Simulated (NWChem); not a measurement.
System: CH7BO; SMILES of its parts BC.O

```xyz
10

B      0.7176     0.1568     0.0251
H      1.3983    -0.0621    -0.9468
H      1.2765    -0.0221     1.0862
C     -0.3093     1.3740    -0.0523
H     -1.0166     1.4233     0.7903
H     -0.8935     1.3965    -0.9817
H      0.2624     2.3128    -0.0173
O     -0.3247    -1.2872    -0.0369
H     -0.8770    -1.2636     0.7642
H      0.2743    -2.0462     0.0703
```
Atoms are numbered in this order, from 1.

All runs: NWChem. The geometry was optimised at B3LYP/6-31G* (spherical d). Vzz is the largest principal value of the second derivative of the potential at the nucleus (NWChem prints the opposite sign); η is the asymmetry. Non-relativistic.

For level B3LYP/def2-SVP:

```
Quantity       Result
-------------  ------
Vzz B1 (a.u.)   0.409
Vzz O8 (a.u.)  -1.562
```

### Question
Estimate the same quantities for level B3LYP/cc-pVTZ.

### Answer
| Quantity | Value |
|---|---|
| Vzz B1 (a.u.) | 0.462 |
| Vzz O8 (a.u.) | -1.526 |
